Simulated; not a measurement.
Be(SMe)2 (C₂H₆BeS₂), 11 atoms. Hardware: 2 threads of Arm Neoverse V2 on a shared host.

Correlated methods freeze 12 core orbitals.

Task: How many basis functions does each of these runs have, and roughly what does it cost? HF/STO-3G, charge 0 singlet, energy; PBE0-D4/def2-TZVPD, charge -1 doublet at the geometry of the charge 0 singlet, energy, from earlier orbitals; ωB97M-V/def2-TZVP, charge 0 singlet, energy, from earlier orbitals; RPA@PBE/def2-TZVP, charge 0 singlet, energy, from earlier orbitals; PBE-D4/def2-TZVPD, charge -1 doublet at the geometry of the charge 0 singlet, energy, from earlier orbitals; r2SCAN0-D4/def2-TZVP, charge 0 singlet, energy, from earlier orbitals; PBE0-D4/def2-TZVPD, charge 0 singlet, energy, from earlier orbitals; PBE0-D4/def2-SVP, charge 1 doublet at the geometry of the charge 0 singlet, energy with a search over starts; r2SCAN-D4/def2-TZVP, charge 0 triplet at the geometry of the charge 0 singlet, energy, from earlier orbitals; LDA (SPW92)/def2-TZVP, charge 0 singlet, energy, from earlier orbitals; r2SCAN-D4/def2-TZVPD, charge -1 doublet at the geometry of the charge 0 singlet, energy, from earlier orbitals; PBE0-D4/def2-SVP, charge 0 singlet, energy with a search over starts.

Result: Other jobs shared the machine, so times can vary by a factor of up to 3. A dash marks memory too small to be measured apart from the calling script's.

```
                                                                                                           run  functions  fitting or Cholesky vectors  wall time  peak host memory (GiB)
                                                                           HF/STO-3G, charge 0 singlet, energy         39                          498     0.25 s                       –
                                        LDA (SPW92)/def2-TZVP, charge 0 singlet, energy, from earlier orbitals        191                         1287      1.6 s                       –
                                          PBE0-D4/def2-SVP, charge 0 singlet, energy with a search over starts        103                         1054      2.5 s                       –
                                           PBE0-D4/def2-TZVPD, charge 0 singlet, energy, from earlier orbitals        242                         1441      5.5 s                    0.63
                                            RPA@PBE/def2-TZVP, charge 0 singlet, energy, from earlier orbitals        191                         1289        6 s                       –
                                         r2SCAN0-D4/def2-TZVP, charge 0 singlet, energy, from earlier orbitals        191                         1307        7 s                       –
  PBE0-D4/def2-SVP, charge 1 doublet at the geometry of the charge 0 singlet, energy with a search over starts        103                         1054        9 s                       –
                                            ωB97M-V/def2-TZVP, charge 0 singlet, energy, from earlier orbitals        191                         1293       12 s                    0.55
   PBE-D4/def2-TZVPD, charge -1 doublet at the geometry of the charge 0 singlet, energy, from earlier orbitals        242                         1397       13 s                       –
  PBE0-D4/def2-TZVPD, charge -1 doublet at the geometry of the charge 0 singlet, energy, from earlier orbitals        242                         1441       30 s                     1.2
  r2SCAN-D4/def2-TZVP, charge 0 triplet at the geometry of the charge 0 singlet, energy, from earlier orbitals        191                         1287       34 s                       –
r2SCAN-D4/def2-TZVPD, charge -1 doublet at the geometry of the charge 0 singlet, energy, from earlier orbitals        242                         1397       45 s                       –
```
